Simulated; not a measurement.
The numbers below are computed, except where a source is named.
Polarisability of the radon ion Rn6+, [Hg], at imaginary frequency. Code: a radial shooting solver on a logarithmic mesh with Libxc functionals. Model: scalar-relativistic Kohn-Sham, exchange-only LDA, spin-polarised, spherical densities, finite nucleus; Fermi nuclear charge, rms radius 5.6915 fm. Response by self-consistent Sternheimer equations with the Hartree and adiabatic exchange-only LDA kernel, the relativistic mass of each level held fixed and spin-orbit coupling left out.

w (hartree),alpha1(iw) (bohr^3),alpha2(iw) (bohr^5)
0.00266,4.580,7.761
0.0143,4.579,7.760
0.0360,4.573,7.757
0.0697,4.557,7.747
0.118,4.514,7.721
0.186,4.422,7.663
0.280,4.244,7.543
0.413,3.931,7.306
0.605,3.451,6.857
0.892,2.830,6.071
1.35,2.152,4.858
2.12,1.487,3.342
3.59,0.8593,1.877
6.94,0.3579,0.7638
17.5,0.09080,0.1616

Static values: alpha1 = 4.580 bohr^3 (0.6786 angstrom^3; uncoupled 8.349), alpha2 = 7.761 bohr^5, alpha3 = 32.55 bohr^7. C6 = 20.98, C8 = 209.0, triple-dipole C9 = 64.10 atomic units. One-pole (London) frequency 4 C6 / (3 alpha1^2) = 1.334 hartree, against 3.092 for minus the highest occupied eigenvalue.

Cost: the run behind this took 1.3 s of wall time on one thread (processor not recorded).
